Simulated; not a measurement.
Reaction (redistribution): `BrC[SiH2]Br` + `[CH3][Cd][OH]` → `O[SiH2]CBr` + `[CH3][Cd][Br]`

Calculated with an electronic-structure code (gas phase, PBE0-D4/def2-TZVP geometries, no zero-point term in ΔE). CCSD(T)/CBS is the MP2 limit (def2-TZVPP, def2-QZVPP) plus CCSD(T) − MP2 in def2-TZVPP, frozen cores. Elements past krypton have def2 core potentials. For Br, Cd outer-core shells are correlated without core-valence functions, which leaves a few kJ/mol of doubt a bond. Scalar relativity is left out up to krypton. Each species was taken in one conformer, which may not be the lowest.

`BrC[SiH2]Br`:

Cartesian coordinates in Å:
```
Br 0.398 -0.180 -2.352
C -0.257 -0.725 -0.600
Si 0.221 0.646 0.577
Br -0.498 0.098 2.612
H -1.334 -0.859 -0.684
H 0.212 -1.677 -0.360
H -0.433 1.911 0.180
H 1.692 0.786 0.627
```

`[CH3][Cd][OH]`:

Cartesian coordinates in Å:
```
C -0.199 1.078 -0.812
Cd 0.147 -0.636 0.324
O 0.512 -2.317 1.296
H 0.749 1.508 -1.137
H -0.737 1.817 -0.217
H -0.795 0.829 -1.690
H 0.323 -2.279 2.235
```

`O[SiH2]CBr`:

Z-matrix (Å, degrees):
```
Si
C 1 1.877
O 1 1.649 2 111.4
H 1 1.486 2 107.7 3 -122.1
H 1 1.479 2 108.5 3 117.2
Br 2 1.948 1 106.1 3 -177.9
H 2 1.089 1 113.4 3 -60.9
H 2 1.089 1 114.0 3 64.9
H 3 0.957 1 118.3 2 -84.9
```

`[CH3][Cd][Br]`:

```xyz
6

C    -0.504   -0.244    0.732
Cd    0.644    0.311   -0.935
Br    1.973    0.952   -2.863
H     0.153   -0.448    1.577
H    -1.185    0.567    0.992
H    -1.080   -1.138    0.497
```

| level | ΔE (kJ/mol) |
| --- | --- |
| SCS-MP2/def2-QZVPP | -133.4 |
| MP2/CBS(def2) | -130.3 |

Q: What does CCSD(T)/CBS give? (Estimate.)

A: Computed: -134.2 kJ/mol. The listed levels differ from it by 0.8, 3.9 kJ/mol.

Largest T1 diagnostic among the species: 0.014.

From PBE to PBE0 (25 % exact exchange), in def2-TZVPP and without D4, ΔE moves by −15.0 kJ/mol. In def2-TZVPP, CCSD(T) changes the Hartree–Fock value by +40.8 kJ/mol (the triples alone add +5.5 kJ/mol) and MP2 changes it by +44.7 kJ/mol.

CCSD(T)/CBS has its own doubt, a few kJ/mol and more with outer-core shells, so smaller differences from it don't rank the levels.

Wall times of runs on species here (6 to 9 atoms): PBE0-D4/def2-TZVPP single point (4 runs), 1.2 to 4 s each; MP2/def2-QZVPP single point (4 runs), 6.5 to 23 s each; PBE0-D4/def2-TZVP relaxation (4 runs), 7 to 26 s each; PBE0-D4/def2-TZVP vibrational analysis (3 runs), 28 to 96 s each; CCSD(T)/def2-TZVPP single point (4 runs), 38 s to 3.4 min each. They ran on 2 to 4 threads of various Arm Neoverse and Intel Xeon processors (where recorded). Some hosts were shared, and the program was a development build.
